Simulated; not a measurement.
Results of a calculation; reference values are marked as such.
Charge is removed step by step from the 6p3/2 level of U, starting from [Hg] 5f3 6p(1/2: 2, 3/2: 4) 6d1 7s2. Level of theory: Dirac Kohn-Sham, PBE, spin-unpolarised, spherical densities, point nucleus; open shells fill j = l - 1/2 first (a radial shooting solver on a logarithmic mesh with Libxc functionals).

\begin{tabular}{lrrr}
removed (e) & E - E(0) (eV) & eigenvalue (eV) & E minus straight line (eV) \\ \hline
0 & 0.000 & -20.803 & 0.000 \\
0.25 & 5.455 & -22.860 & -0.818 \\
0.5 & 11.439 & -25.031 & -1.108 \\
0.75 & 17.979 & -27.296 & -0.842 \\
1 & 25.094 & -29.640 & 0.000 \\
\end{tabular}

Removing the whole electron costs 25.094 eV by Delta-SCF, against 20.803 eV from minus the eigenvalue at the starting occupation. Slater's transition state (half an electron removed) gives 25.031 eV. Integrating minus the eigenvalue over the occupation (Janak's theorem) gives 25.094 eV. The mean slope of the eigenvalue, de/dn, is 8.84 eV per electron.

Time and hardware: 5 timed runs behind this needed 0.29 to 0.33 s of wall time each (median 0.3 s), on one thread (processor not recorded).
